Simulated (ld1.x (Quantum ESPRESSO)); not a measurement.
**Pseudopotential generation for Be (Z = 4): PAW, PBE, non-relativistic.**

The input file (ld1.x (Quantum ESPRESSO) 7.5):

```
&input
   title='Be', zed=4., rel=0, dft='PBE', iswitch=3,
   config='[He] 2s2 2p0',
   nld=2, rlderiv=5.20, eminld=-10.0, emaxld=5.0, deld=0.04
 /
 &inputp
   pseudotype=3, lpaw=.true., tm=.true., lloc=-1, rcloc=3.35,
   nlcc=.false.,
   which_augfun='BESSEL', rmatch_augfun=0.75,
   file_pseudopw='Be.UPF', file_wfcaegen='ae.wfc', file_wfcncgen='nc.wfc', file_beta='beta', file_chi='chi', file_wfcusgen='us.wfc'
 /
4
1S  1  0   2.00   0.00  0.70  0.95  0.0
2S  2  0   2.00   0.00  0.70  0.95  0.0
2P  2  1   0.00   0.00  3.75  4.80  0.0
2P  2  1   0.00   0.15  3.75  4.80  0.0
 &test
   configts(1)='1s2 2s2 2p0'
 /
```

Command:

```bash
ld1.x < Be.in > Be.out
```

Output (shortened: banner, matrices, multipoles, cross overlaps and the repeated all-electron block are left out):

```
Program LD1 v.7.5
     --------------------------- All-electron run ----------------------------

     Be

     atomic number is  4.00
     dft =PBE   lsd =0 sic =0 latt =0  beta=0.20 tr2=1.0E-14
     Exchange-correlation= PBE
                           (   1   4   3   4   0   0   0)
     mesh =1041 r(mesh) = 100.85720 a.u. xmin = -7.00 dx = 0.01250
     1 Ry =  13.60569312 eV

     n l     nl                  e(Ry)          e(Ha)          e(eV)
     1 0     1S 1( 2.00)        -7.8052        -3.9026      -106.1957
     2 0     2S 1( 2.00)        -0.4122        -0.2061        -5.6089
     2 1     2P 1( 0.00)        -0.1484        -0.0742        -2.0196

     final scf error:  7.0E-15 reached in  26 iterations

     Etot =     -29.260131 Ry,     -14.630066 Ha,    -398.104366 eV

     Ekin =      29.116616 Ry,      14.558308 Ha,     396.151748 eV
     Encl =     -67.276028 Ry,     -33.638014 Ha,    -915.336986 eV
     Eh   =      14.337513 Ry,       7.168757 Ha,     195.071808 eV
     Exc  =      -5.438233 Ry,      -2.719117 Ha,     -73.990936 eV

     normalization and overlap integrals

     s(1S/1S) =  1.000000  <r> =   0.4209  <r2> =    0.2417  r(max) =   0.2661
     s(2S/2S) =  1.000000  <r> =   2.6039  <r2> =    8.1486  r(max) =   2.0415
     s(2P/2P) =  1.000000  <r> =   3.2182  <r2> =   13.2378  r(max) =   2.2846

     ------------------------ End of All-electron run ------------------------

     --------------------- Generating PAW atomic setup --------------------

      Generating local potential from pseudized AE potential:
      Matching radius rcloc =   3.3500

      Local pseudo, rcloc= 3.366 Estimated cut-off energy=     2.16 Ry

      Computing core charge for PAW:
      Integrated core pseudo-charge :   0.00
      Wfc-us  1S rcutus= 0.941  Estimated cut-off energy=    59.14 Ry
      Wfc-us  2S rcutus= 0.941  Estimated cut-off energy=   129.08 Ry
      Wfc-us  2P rcutus= 4.776  Estimated cut-off energy=     3.53 Ry
      Wfc-us  2P rcutus= 4.776  Estimated cut-off energy=     6.89 Ry

     Required augmentation: BESSEL   radius:    0.750000
     Suggested rho cutoff for augmentation:  96.60 Ry

     Estimated PAW energy =  -29.260131 Ryd

     ------------------- End of pseudopotential generation -------------------

     Computing logarithmic derivative in   5.18088
     Computing logarithmic derivative in   5.18088
     Computing the partial wave expansion
     R is outside the sphere for l=    0 j= 0.00
     R is outside the sphere for l=    0 j= 0.00
     R is outside the sphere for l=    1 j= 0.00
     R is outside the sphere for l=    1 j= 0.00

     ---------------------- Testing the pseudopotential ----------------------

     Be

     atomic number is  4.00   valence charge is  4.00
     dft = SLA  PW   PBX  PBC   lsd =0 sic =0 latt =0  beta=0.20 tr2=1.0E-14
     mesh =1041 r(mesh) = 100.85720 xmin = -7.00 dx = 0.01250

     n l     nl             e AE (Ry)        e PS (Ry)    De AE-PS (Ry)
     1 0     1S   1( 2.00)       -7.80524       -7.80524       -0.00000
     2 0     2S   1( 2.00)       -0.41224       -0.41224        0.00000
     2 1     2P   1( 0.00)       -0.14844       -0.14844       -0.00000

     eps = 6.1E-15  iter =  1

     Etot =     -29.260131 Ry,     -14.630066 Ha,    -398.104366 eV
     Etotps =   -29.260131 Ry,     -14.630066 Ha,    -398.104366 eV

     Ekin =      29.116640 Ry,      14.558320 Ha,     396.152062 eV
     Encl =     -67.276051 Ry,     -33.638025 Ha,    -915.337303 eV
     Ehrt =      14.337514 Ry,       7.168757 Ha,     195.071812 eV
     Ecxc =      -5.438234 Ry,      -2.719117 Ha,     -73.990937 eV

     ---------------------- End of pseudopotential test ----------------------
```

Generation and configuration tests took about 0.5 s on one core of a shared server CPU.

Transferability test of the new file with ld1.x, input:

```
&input
   title='Be', zed=4., rel=0, dft='PBE', iswitch=2,
   config='[He] 2s2 2p0'
 /
 &test
   file_pseudo='Be.UPF', nconf=8,
   configts(1)='1s2 2s2 2p0',
   configts(2)='1s2 2s1 2p0',
   configts(3)='1s2 2s0 2p0',
   configts(4)='1s2 2s1.5 2p0',
   configts(5)='1s2 2s0 2p2',
   configts(6)='1s2 2s0 2p1',
   configts(7)='1s2 2s1 2p1',
   configts(8)='1s1 2s2 2p0'
 /
```

```bash
ld1.x < Be.test.in > Be.test.out
```

Pseudopotential blocks of its output, shortened (energy terms left out):

```
     ---------------------- Testing the pseudopotential ----------------------

     n l     nl             e AE (Ry)        e PS (Ry)    De AE-PS (Ry)
     1 0     1S   1( 2.00)       -7.80524       -7.80524       -0.00000
     2 0     2S   1( 2.00)       -0.41224       -0.41224        0.00000
     2 1     2P   1( 0.00)       -0.14844       -0.14844       -0.00000

     eps = 8.0E-15  iter =  1

     Etot =     -29.260131 Ry,     -14.630066 Ha,    -398.104365 eV
     Etotps =   -29.260131 Ry,     -14.630066 Ha,    -398.104366 eV

     ---------------------- End of pseudopotential test ----------------------
```

The test run then stopped with an error in new_paw_hamiltonian: “negative rho”.
